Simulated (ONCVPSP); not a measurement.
# Scattering properties, ONCV potential for Sm (Z = 62)

```
Element                 : samarium (Sm)
Generator               : ONCVPSP 4.0.1
Type                    : optimised norm-conserving Vanderbilt (ONCV)
Functional              : PBE
Relativity              : scalar-relativistic
Frozen core             : [Kr] 4d10
Valence charge          : 16
Reference configuration : 4f5.5 5s2 5p6 5d0.5 6s2
Partial waves           : 5s+6s: rc 2.50 bohr, ncon 4, nbas 7, qcut 4.5 1/bohr, 3 projectors, debl 3.7 Ha; 5p: rc 2.35 bohr, ncon 5, nbas 9, qcut 6.1 1/bohr, 2 projectors, debl 2.2 Ha; 5d: rc 3.75 bohr, ncon 4, nbas 9, qcut 4.7 1/bohr, 2 projectors, debl 2.5 Ha; 4f: rc 1.05 bohr, ncon 3, nbas 7, qcut 13.8 1/bohr, 2 projectors, debl 2.3 Ha
Local potential         : polynomial inside 0.70 bohr (lpopt 5, dvloc0 4 Ha)
Core correction         : Teter function, fcfact 5.75, rcfact 1.2
```

The phase is arctan(r·R′/R) of the radial function R(r), unwrapped; energies in Ha, scanned from -3 to 5 Ha. A pole is an energy at which the radial function vanishes at the test radius. The pseudo phase is shifted by a multiple of π to meet the all-electron one at the reference energy, and phase errors are pseudo minus all-electron; the curves can meet again beyond the range given. Levels narrower than the energy grid can be missing from the lists of poles. Where the grid stepped over a known ghost or core level, its pole and its step of π were put in at the level’s energy.

```json
{"channel": "s", "radius (bohr)": "2.53", "reference energy (Ha)": "-0.14", "poles, all-electron": "-1.55, 2.42", "poles, pseudo": "-1.55, 2.42", "unbroken range about the reference energy with phases within 0.05 rad": "below 4.9", "phase error 1 Ha above the reference energy (rad)": "-0.000"}
{"channel": "p", "radius (bohr)": "2.39", "reference energy (Ha)": "-0.90", "poles, all-electron": "-0.56, 3.98", "poles, pseudo": "-0.56, 3.95", "unbroken range about the reference energy with phases within 0.05 rad": "the whole range", "phase error 1 Ha above the reference energy (rad)": "-0.000"}
{"channel": "d", "radius (bohr)": "3.81", "reference energy (Ha)": "-0.08", "poles, all-electron": "0.06, 1.52, 3.92", "poles, pseudo": "-2.72, 0.06, 1.53, 4.00", "unbroken range about the reference energy with phases within 0.05 rad": "-2.7 to 0.5", "phase error 1 Ha above the reference energy (rad)": "+0.010"}
{"channel": "f", "radius (bohr)": "1.06", "reference energy (Ha)": "-0.19", "poles, all-electron": "1.65", "poles, pseudo": "1.65", "unbroken range about the reference energy with phases within 0.05 rad": "the whole range", "phase error 1 Ha above the reference energy (rad)": "-0.000"}
```

Note: ghosts flagged at negative energy: s at -354.7 eV, p at -182.0 eV, d at -74.0 eV; GHOST(+) flagged for s at 192.8 eV. A true bound ghost makes a file unfit for plane-wave use.

Phases in the f channel:

| E (Ha) | all-electron | pseudo |
| --- | --- | --- |
| -2.98 | 0.854 | 0.853 |
| -2.76 | 0.792 | 0.791 |
| -2.54 | 0.716 | 0.716 |
| -2.32 | 0.623 | 0.623 |
| -2.10 | 0.506 | 0.506 |
| -1.88 | 0.361 | 0.360 |
| -1.66 | 0.181 | 0.181 |
| -1.44 | -0.030 | -0.030 |
| -1.22 | -0.261 | -0.261 |
| -1.00 | -0.490 | -0.491 |
| -0.78 | -0.697 | -0.698 |
| -0.56 | -0.872 | -0.873 |
| -0.34 | -1.014 | -1.015 |
| -0.12 | -1.129 | -1.129 |
| 0.10 | -1.221 | -1.221 |
| 0.32 | -1.297 | -1.297 |
| 0.54 | -1.360 | -1.360 |
| 0.76 | -1.414 | -1.414 |
| 0.98 | -1.460 | -1.460 |
| 1.20 | -1.500 | -1.500 |
| 1.42 | -1.536 | -1.536 |
| 1.64 | -1.569 | -1.569 |
| 1.86 | -1.599 | -1.599 |
| 2.08 | -1.628 | -1.628 |
| 2.30 | -1.655 | -1.655 |
| 2.52 | -1.680 | -1.680 |
| 2.74 | -1.706 | -1.706 |
| 2.96 | -1.731 | -1.731 |
| 3.18 | -1.756 | -1.756 |
| 3.40 | -1.782 | -1.782 |
| 3.62 | -1.808 | -1.808 |
| 3.84 | -1.836 | -1.836 |
| 4.06 | -1.865 | -1.865 |
| 4.28 | -1.896 | -1.896 |
| 4.50 | -1.930 | -1.930 |
| 4.72 | -1.967 | -1.967 |
| 4.94 | -2.008 | -2.008 |

Cost: the ONCVPSP run behind this took 6.9 s (wall time) on one thread (processor not recorded).
